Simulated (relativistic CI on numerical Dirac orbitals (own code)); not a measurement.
Level scheme of Pa LXVIII

Computed by Dirac-Coulomb-Breit CI, separate exchange-only KLI orbitals for each configuration, a model potential for QED, unscaled Slater integrals (own radial code, finite nucleus).

Configurations in the expansion (outside the closed core [Ne]): 3s²3p⁶3d⁶, 3s²3p⁵3d⁷, 3s²3p⁴3d⁸, 3s3p⁶3d⁷, 3p⁶3d⁸, 3s3p⁵3d⁸, 3s²3p⁶3d⁵4s, 3s²3p⁶3d⁵4p, 3s²3p⁴3d⁷4s, 3s²3p⁶3d⁵4d, 3s²3p⁵3d⁶4s, 3s²3p⁶3d⁵4f, 3s²3p⁶3d⁴4s², 3s3p⁶3d⁶4s, 3p⁶3d⁷4s, 3s²3p⁶3d⁵5s. Levels of other configurations are missing.

```tsv
No.	Configuration	Term	J	E (10³ cm⁻¹)	%	Next component (%)	Landé g	Lifetime (s)
41	3s²3p⁵3d⁷	³F°	4	5372.2	42	21 ⁵D°	1.196	2.70e-13
42	3s²3p⁵3d⁷	³D°	3	5384.1	50	15 ¹F°	1.203	7.90e-13
43	3s²3p⁵3d⁷	³D°	3	5507.7	40	17 ¹F°	1.248	2.01e-13
44	3s²3p⁵3d⁷	¹P°	1	5520.1	29	25 ³D°	1.197	4.48e-13
45	3s²3p⁵3d⁷	³P°	1	5653.2	34	27 ¹P°	1.157	2.00e-13
46	3s²3p⁶3d⁶	³P	0	6118.2	62	21 ¹S		3.94e-09
47	3s²3p⁵3d⁷	⁵G°	5	6400.8	60	15 ⁵F°	1.225	4.19e-12
48	3s²3p⁵3d⁷	³H°	6	6447.4	38	34 ⁵G°	1.163	4.66e-12
49	3s²3p⁵3d⁷	⁵F°	4	6501.2	30	19 ³G°	1.215	1.84e-12
50	3s²3p⁵3d⁷	⁵D°	3	6549.2	21	19 ³F°	1.148	1.71e-12
51	3s²3p⁵3d⁷	³D°	2	6550.1	39	21 ⁵D°	1.267	1.24e-12
52	3s²3p⁵3d⁷	⁵D°	4	6582.6	44	28 ³G°	1.254	1.61e-12
53	3s²3p⁵3d⁷	³P°	1	6589.2	57	20 ⁵D°	1.518	1.21e-12
54	3s²3p⁵3d⁷	³I°	7	6596.3	100		1.124	5.30e-12
55	3s²3p⁵3d⁷	⁵S°	2	6643.2	25	22 ³F°	1.283	1.35e-12
56	3s²3p⁵3d⁷	³F°	4	6670.3	32	16 ⁵F°	1.168	5.27e-13
57	3s²3p⁵3d⁷	³H°	5	6679.9	42	35 ³G°	1.123	5.86e-13
58	3s²3p⁵3d⁷	³D°	3	6706.1	23	23 ⁵D°	1.341	3.92e-13
59	3s²3p⁵3d⁷	³D°	3	6716.4	38	30 ³F°	1.107	1.06e-12
60	3s²3p⁵3d⁷	³G°	5	6728.6	50	31 ¹H°	1.100	1.26e-12
61	3s²3p⁵3d⁷	¹G°	4	6739.5	44	29 ³G°	1.071	1.33e-12
62	3s²3p⁵3d⁷	³H°	6	6757.2	62	33 ¹I°	1.098	4.23e-13
63	3s²3p⁵3d⁷	³F°	2	6807.3	40	19 ³D°	0.973	3.62e-13
64	3s²3p⁵3d⁷	³D°	1	6824.2	52	19 ¹P°	0.747	3.72e-13
65	3s²3p⁵3d⁷	³D°	2	6910.4	46	17 ³F°	1.071	6.95e-13
66	3s²3p⁵3d⁷	³P°	0	6929.0	56	42 ⁵D°		2.15e-13
67	3s²3p⁵3d⁷	³G°	3	6946.7	28	21 ³D°	1.105	2.85e-13
68	3s²3p⁵3d⁷	⁵D°	2	6958.1	24	21 ³P°	1.318	2.31e-13
69	3s²3p⁵3d⁷	³F°	3	6978.2	38	22 ³G°	1.132	2.39e-13
70	3s²3p⁵3d⁷	³G°	5	7005.8	43	31 ¹H°	1.085	2.05e-13
71	3s²3p⁵3d⁷	³F°	4	7017.9	49	23 ³G°	1.126	2.04e-13
72	3s²3p⁵3d⁷	³P°	1	7043.8	36	28 ³D°	1.168	4.04e-13
73	3s²3p⁵3d⁷	³D°	2	7080.5	40	18 ³P°	1.120	3.85e-13
74	3s²3p⁵3d⁷	¹G°	4	7085.4	47	38 ³G°	1.027	3.35e-13
75	3s²3p⁵3d⁷	¹F°	3	7107.7	46	19 ³G°	1.016	4.35e-13
76	3s²3p⁵3d⁷	³D°	1	7125.3	54	16 ³P°	0.992	2.67e-13
77	3s²3p⁵3d⁷	³P°	0	7129.5	93	6 ¹S°		8.64e-13
78	3s²3p⁵3d⁷	³F°	3	7149.5	43	29 ¹F°	1.055	2.91e-13
79	3s²3p⁵3d⁷	³D°	1	7153.9	34	32 ³P°	1.186	3.30e-13
80	3s²3p⁵3d⁷	³D°	2	7194.5	43	25 ³F°	1.021	2.19e-13
81	3s²3p⁵3d⁷	⁵G°	4	8026.0	30	27 ³F°	1.161	1.12e-12
82	3s²3p⁵3d⁷	³D°	3	8081.5	28	24 ⁵F°	1.252	1.04e-12
83	3s²3p⁵3d⁷	³P°	2	8106.2	24	21 ⁵P°	1.483	8.21e-13
84	3s²3p⁵3d⁷	³H°	6	8161.4	35	34 ³I°	1.064	1.12e-12
85	3s²3p⁵3d⁷	⁵D°	1	8171.7	39	29 ³D°	1.035	4.03e-13
86	3s²3p⁵3d⁷	³G°	5	8189.5	42	33 ³H°	1.105	9.79e-13
87	3s²3p⁵3d⁷	³F°	2	8239.4	31	21 ³D°	0.996	4.86e-13
88	3s²3p⁵3d⁷	³G°	3	8248.0	44	18 ³D°	0.992	4.39e-13
89	3s²3p⁵3d⁷	³P°	0	8248.9	47	34 ⁵D°		4.36e-13
90	3s²3p⁵3d⁷	¹G°	4	8259.9	33	30 ³H°	0.994	4.77e-13
91	3s²3p⁵3d⁷	³S°	1	8368.6	26	26 ³P°	1.574	2.60e-13
92	3s²3p⁵3d⁷	³D°	2	8395.1	22	19 ⁵D°	1.188	2.78e-13
93	3s²3p⁵3d⁷	³G°	4	8400.4	43	23 ³F°	1.075	2.57e-13
94	3s²3p⁵3d⁷	³G°	3	8430.8	33	19 ³D°	1.074	2.27e-13
95	3s²3p⁵3d⁷	¹H°	5	8444.7	36	29 ³G°	1.044	2.32e-13
96	3s²3p⁵3d⁷	³D°	2	8459.0	25	25 ³F°	1.058	3.04e-13
97	3s²3p⁵3d⁷	³F°	4	8501.4	63	15 ³G°	1.193	7.67e-13
98	3s²3p⁵3d⁷	³G°	3	8522.1	39	24 ¹F°	0.962	2.97e-13
99	3s²3p⁵3d⁷	³D°	1	8536.3	52	16 ¹P°	0.667	3.16e-13
100	3s²3p⁵3d⁷	¹D°	2	8655.7	37	30 ³F°	1.001	3.65e-13
101	3s²3p⁵3d⁷	³D°	3	8726.9	45	25 ¹F°	1.174	2.45e-13
102	3s²3p⁵3d⁷	¹P°	1	8875.9	37	28 ³D°	1.092	3.25e-13
103	3s²3p⁵3d⁷	³P°	0	9714.3	57	34 ⁵D°		3.55e-13
104	3s²3p⁵3d⁷	³F°	3	9874.2	29	20 ¹F°	1.034	3.43e-13
105	3s²3p⁵3d⁷	³P°	1	9885.2	28	26 ³D°	1.115	3.22e-13
106	3s²3p⁵3d⁷	³D°	2	9923.8	30	18 ³F°	1.042	3.50e-13
107	3s²3p⁴3d⁸	⁵G	6	10113.5	58	37 ³H	1.236	4.78e-13
108	3s²3p⁴3d⁸	³F	4	10210.2	47	25 ⁵D	1.239	4.62e-13
109	3s²3p⁴3d⁸	³D	2	10294.2	33	32 ³P	1.232	3.63e-13
110	3s²3p⁴3d⁸	³G	5	10351.5	50	35 ⁵F	1.238	2.50e-13
```

Energies count from the lowest computed level; ° marks odd parity; lifetimes are radiative, by E1, M1, E2, M2 decay to levels of this space only.

The mean weight of the leading LS term, summed over parents, in these 70 levels is 42 %, and that of the leading jj configuration (from the same eigenvectors) 99 %, so jj coupling describes them better and the LS labels are nominal.

At this charge energies of transitions that change n are usually good to better than 1 %, and those within a shell (Δn = 0) to a few per cent.

LS names give the leading component of a level, which can be under half, so a name can repeat, a term be missing and a line seem to break the LS rules.

The calculation behind this took 1.1 s of wall time on one thread (processor not recorded).
